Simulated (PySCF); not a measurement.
Ligand exchange on a metal centre used in film growth or etching (W OH-CH3). Isolated molecules, 0 K electronic values unless said otherwise. One relaxed conformer stands for each flexible species; it need not be the lowest.

Calculation: PBE-D3(BJ)/def2-TZVP // BP86-D3(BJ)/def2-SVP run with PySCF. 

```tsv
species	mean distance from the central atom to its bonded neighbours (Å)	coordination number	HOMO–LUMO gap (eV)	charge on the central atom (Mulliken) (e)
0 of 6 OH replaced by CH3 ([W(OH)6])	1.940	[?]	3.65	[?]
1 of 6 OH replaced by CH3	1.981	6	3.38	1.23
2 of 6 OH replaced by CH3 ([W(OH)4(CH3)2])	2.021	6	3.29	[?]
3 of 6 OH replaced by CH3 ([W(OH)3(CH3)3])	2.059	6	3.60	1.16
5 of 6 OH replaced by CH3 ([W(OH)(CH3)5])	2.134	6	[?]	0.99
6 of 6 OH replaced by CH3 ([W(CH3)6])	[?]	[?]	2.95	0.84
```

Question: Some entries are withheld; supply them.

Answer: 
- 0 of 6 OH replaced by CH3 ([W(OH)6]), coordination number: 6
- 0 of 6 OH replaced by CH3 ([W(OH)6]), charge on the central atom (Mulliken) (e): 1.24
- 2 of 6 OH replaced by CH3 ([W(OH)4(CH3)2]), charge on the central atom (Mulliken) (e): 1.21
- 5 of 6 OH replaced by CH3 ([W(OH)(CH3)5]), HOMO–LUMO gap (eV): 3.14
- 6 of 6 OH replaced by CH3 ([W(CH3)6]), mean distance from the central atom to its bonded neighbours (Å): 2.171
- 6 of 6 OH replaced by CH3 ([W(CH3)6]), coordination number: 6
